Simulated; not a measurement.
All numbers were calculated with an electronic-structure code.

A structure relaxed at PBE0-D4/def2-TZVP, charge 0, multiplicity 1:

```xyz
15

C    -0.1248    3.0549    0.4656
C     0.1038    1.8267    0.9087
C     0.2613    0.7019   -0.0389
O     0.2039    0.7876   -1.2385
O     0.4843   -0.4417    0.6235
C     0.6437   -1.6188   -0.1774
C    -0.6909   -2.2264   -0.5347
H    -0.2421    3.8904    1.1449
H    -0.1977    3.2438   -0.5998
H     0.1835    1.5949    1.9643
H     1.2354   -2.2937    0.4421
H     1.2109   -1.3615   -1.0735
H    -1.2672   -1.5484   -1.1651
H    -1.2677   -2.4527    0.3643
H    -0.5364   -3.1571   -1.0856
```

Give its formula and SMILES.

C5H8O2, `C=CC(=O)OCC`.

Point group (tolerance 0.08 Å, 0.16 Å for H)?

C1.

Summarise the bond lengths by kind.

3 × C–C 1.325 to 1.509 Å; 8 × C–H 1.083 to 1.093 Å; 3 × C–O 1.204 to 1.433 Å.

Wall time of a run on this molecule (15 atoms): PBE0-D4/def2-TZVP relaxation, 24 s. It ran on one NVIDIA H100 GPU, with 2 threads of AMD EPYC 7R13. The host and GPU were shared, so the time is rough. The program was a development build.
